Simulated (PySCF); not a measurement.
Job file and geometry (Å, from GFN2-xTB) of an NMR shielding run on `[SiH3]O[SiH2]C[SiH]1NCCN1`, C₃H₁₄N₂OSi₃, PySCF, GIAO PBE0/pcSseg-1 NMR shielding, non-relativistic, gas phase; density fitting, a coarse starting grid and PySCF grid level 2 are the driver's defaults:

```
{"job": {"kind": "nmr", "xc": "PBE0", "basis": "pcSseg-1"}, "charge": 0, "multiplicity": 1}
Si     2.516209    -1.387553    -0.618294
O      2.434224     0.225441    -0.684960
Si     2.111887     1.704178    -0.087589
C      0.573164     1.623504     1.002588
Si    -0.979427     1.086175     0.056011
N     -2.126680     0.197140     1.005274
C     -2.692850    -0.822162     0.146470
C     -1.632696    -1.287304    -0.862288
N     -0.871162    -0.102754    -1.185164
H      3.921023    -1.732215    -0.408965
H      2.015618    -1.850965    -1.913344
H      1.688900    -1.881982     0.484759
H      1.916315     2.527889    -1.277934
H      3.299615     2.094498     0.678431
H      0.765546     0.957975     1.843292
H      0.381100     2.606472     1.423244
H     -1.671563     2.255070    -0.512803
H     -1.870138    -0.145752     1.916399
H     -3.510123    -0.353215    -0.408552
H     -3.094436    -1.656414     0.722074
H     -0.998460    -2.070987    -0.421645
H     -2.110603    -1.697568    -1.757989
H     -0.070215    -0.262487    -1.769817
```

Question: What does the program print?

Answer: 
```
coarse grid: 20024 points
cycle   1  E = -1175.0551006316  dE =  1.061e+00  |g| = 9.263e-01  |ddm| = 4.374e+00
cycle   2  E = -1174.8354978816  dE =  2.196e-01  |g| = 1.408e+00  |ddm| = 1.978e+00
cycle   3  E = -1175.2159734069  dE = -3.805e-01  |g| = 1.397e-01  |ddm| = 1.353e+00
cycle   4  E = -1175.2192270270  dE = -3.254e-03  |g| = 5.835e-02  |ddm| = 1.512e-01
cycle   5  E = -1175.2199613181  dE = -7.343e-04  |g| = 1.122e-02  |ddm| = 5.767e-02
cycle   6  E = -1175.2199850624  dE = -2.374e-05  |g| = 3.315e-03  |ddm| = 1.429e-02
cycle   7  E = -1175.2199872992  dE = -2.237e-06  |g| = 8.792e-04  |ddm| = 3.365e-03
final grid: 177808 points
cycle   8  E = -1175.2774368876  dE = -3.242e-05  |g| = 1.081e-02  |ddm| = 2.944e-02
cycle   9  E = -1175.2774148505  dE =  2.204e-05  |g| = 1.509e-02  |ddm| = 2.172e-02
cycle  10  E = -1175.2774620838  dE = -4.723e-05  |g| = 1.306e-03  |ddm| = 1.249e-02
cycle  11  E = -1175.2774624051  dE = -3.212e-07  |g| = 2.883e-04  |ddm| = 1.170e-03
cycle  12  E = -1175.2774624205  dE = -1.546e-08  |g| = 5.688e-05  |ddm| = 2.706e-04
cycle  13  E = -1175.2774624210  dE = -4.511e-10  |g| = 3.251e-05  |ddm| = 7.157e-05
cycle  14  E = -1175.2774624212  dE = -2.135e-10  |g| = 3.683e-06  |ddm| = 2.960e-05
converged SCF energy = -1175.2774624212

GIAO shielding tensors (ppm)
atom      isotropic    diamagn.    paramagn.     s11        s22        s33       span
  0 Si     394.203     880.863    -486.660    355.213    365.372    462.023    106.810
  1 O      321.691     401.893     -80.202    233.436    348.044    383.592    150.156
  2 Si     372.953     880.392    -507.439    322.072    373.198    423.590    101.519
  3 C      184.273     264.303     -80.030    174.845    185.729    192.246     17.401
  4 Si     355.179     882.733    -527.553    318.960    357.661    388.918     69.957
  5 N      237.141     328.855     -91.714    203.529    251.003    256.891     53.362
  6 C      139.866     244.650    -104.784    107.965    147.848    163.784     55.819
  7 C      137.450     244.483    -107.033    122.000    135.297    155.053     33.052
  8 N      235.002     329.213     -94.212    189.895    232.132    282.977     93.082
  9 H       26.583      28.678      -2.095     22.806     24.614     32.329      9.523
 10 H       26.695      31.119      -4.424     23.453     25.431     31.201      7.748
 11 H       26.732      33.249      -6.517     23.466     26.729     30.001      6.535
 12 H       26.494      29.546      -3.052     23.379     24.619     31.484      8.105
 13 H       26.309      28.181      -1.872     22.057     24.722     32.149     10.091
 14 H       31.449      36.428      -4.979     27.828     29.623     36.897      9.070
 15 H       32.054      31.364       0.690     27.200     28.925     40.039     12.838
 16 H       26.409      30.676      -4.267     22.541     23.710     32.976     10.435
 17 H       31.191      36.018      -4.828     23.243     28.464     41.865     18.622
 18 H       28.352      28.244       0.108     21.834     26.864     36.359     14.526
 19 H       28.427      28.738      -0.311     23.516     26.690     35.075     11.559
 20 H       28.591      32.606      -4.015     22.927     27.805     35.041     12.114
 21 H       28.648      29.102      -0.454     23.875     26.239     35.829     11.953
 22 H       31.192      37.937      -6.745     22.941     28.368     42.268     19.328
```

Question: Turn these shieldings into chemical shifts. Scale: TMS for ²⁹Si (σref 349.16), ¹³C (σref 186.93), ¹H (σref 31.72); H2O for ¹⁷O (σref 336.08); ¹⁵N (σref 267.73) vs NH3 (reference shieldings calculated alike).

Answer: Averaging equivalent atoms: Si 4: -6.0; Si 2: -23.8; Si 0: -45.0; O 1: 14.4; C 6/7: 48.3; C 3: 2.7; N 5/8: 31.7; H 12/13: 5.32; H 16: 5.31; H 9/10/11: 5.05; H 18/21: 3.22; H 19/20: 3.21; H 17/22: 0.53; H 14/15: -0.03 ppm. Experimental scales use liquid or dissolved standards, which lie at an offset from isolated NH3 (liquid NH3: subtract about 20 ppm) and H2O (liquid H2O: subtract about 36 ppm).

Size and cost of the density-fitted run: 244 basis functions, 64 s wall time on 1 thread of an Arm Neoverse V1, shared host.
